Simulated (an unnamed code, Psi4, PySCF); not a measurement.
Species: C3H7Si (charge 0, doublet). SMILES: [C](=C)C[SiH3]
Coordinates optimised at B3LYP-D3(BJ)/def2-TZVP (unnamed code):
```
C
H 1 1.0946
H 1 1.1019 2 106.85
C 1 1.4576 2 111.13 3 120.76
C 4 1.3061 1 141.69 2 -130.79
H 5 1.0848 4 122.47 1 -175.99
H 5 1.0933 6 116.11 4 179.44
Si 1 1.8976 2 108.12 3 -116.24
H 8 1.4799 1 109.62 2 176.01
H 8 1.4799 9 109.49 1 -120.84
H 8 1.4831 9 109.32 10 -119.57
```
Charge 0, spin multiplicity 2.

Quantity: atomisation energy, in kcal/mol. Conventions: no spin-orbit coupling; 6-311+G** with 5d, 6d on Na to Ar in the unnamed code; six Cartesian d functions in 6-31G* and its kin unless marked 5d; atomisation electronic, to ground-state atoms; open shells spin-unrestricted; dispersion terms only where a functional's name holds one; valence correlation only; non-relativistic. First-principles rows: single points at B3LYP-D3(BJ) geometries (unnamed code). A UHF reference is markedly spin-contaminated in at least one set, which strains HF and MP2.

| level | program | atomisation energy (kcal/mol) |
|---|---|---|
| HF/6-311+G** | unnamed code | 719.8 |
| B3LYP/STO-3G | unnamed code | 1172.5 |
| B3LYP/6-31G* | unnamed code | 946.5 |
| B3LYP/6-31+G* | unnamed code | 941.4 |
| M06-2X/6-31G* (5d) | PySCF | 950.9 |
| M06-2X/6-311+G** | PySCF | 946.5 |
| wB97X-D/6-311+G** | Psi4 | 947.8 |
| MP2/3-21G | unnamed code | 804.5 |
| MP2/6-311+G** | unnamed code | 901.6 |
| PBE/def2-TZVPD | unnamed code | 966.3 |
| r2SCAN-D4/def2-TZVPD | unnamed code + dftd4 | 961.1 |
| wB97X-V/def2-TZVPD | unnamed code | 956.9 |

No value to compare with is used here. The 9 habitual levels span 719.8 (HF/6-311+G**) to 1172.5 kcal/mol (B3LYP/STO-3G); r2SCAN-D4/def2-TZVPD gives 961.1.

The levels are drawn from those run, B3LYP/6-31G* more often than the rest, none by its result; left out are runs that failed, that the program found above a lower state of the same kind, or whose <S^2> lies over 0.5 above the pure value.
